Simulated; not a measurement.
Ru IV, 41 electrons, occupied as [Ar] 3d10 4s2 4p5 4d5 5s1 (not the ground configuration). All-electron calculation, Dirac Kohn-Sham, PBEsol, spin-unpolarised, spherical densities, point nucleus; open shells fill j = l - 1/2 first. Program: a radial shooting solver on a logarithmic mesh with Libxc functionals.

Unscreened Slater integrals over Kohn-Sham orbitals (eV). Large and small components are both included.

\begin{tabular}{lr}
integral & value \\ \hline
F0(5s1/2,5s1/2) & 10.001 \\
F0(5s1/2,4d5/2) & 11.906 \\
G2(5s1/2,4d5/2) & 2.1114 \\
F0(5s1/2,4d3/2) & 11.924 \\
G2(5s1/2,4d3/2) & 2.0691 \\
F0(5s1/2,4p3/2) & 12.350 \\
G1(5s1/2,4p3/2) & 1.0101 \\
F0(4d5/2,4d5/2) & 17.736 \\
F2(4d5/2,4d5/2) & 8.9888 \\
F4(4d5/2,4d5/2) & 5.9238 \\
F0(4d5/2,4d3/2) & 17.808 \\
F2(4d5/2,4d3/2) & 9.0238 \\
G2(4d5/2,4d3/2) & 9.0199 \\
G4(4d5/2,4d3/2) & 5.9445 \\
F0(4d5/2,4p3/2) & 19.594 \\
F2(4d5/2,4p3/2) & 9.7977 \\
G1(4d5/2,4p3/2) & 12.337 \\
G3(4d5/2,4p3/2) & 7.5792 \\
F0(4d3/2,4d3/2) & 17.881 \\
F2(4d3/2,4d3/2) & 9.0601 \\
F0(4d3/2,4p3/2) & 19.693 \\
F2(4d3/2,4p3/2) & 9.8709 \\
G1(4d3/2,4p3/2) & 12.453 \\
G3(4d3/2,4p3/2) & 7.6527 \\
F0(4p3/2,4p3/2) & 22.205 \\
F2(4p3/2,4p3/2) & 11.692 \\
\end{tabular}

The calculation behind this took 0.15 s of wall time on one thread of Intel Xeon Platinum 8488C. The host was shared, so the time is rough.
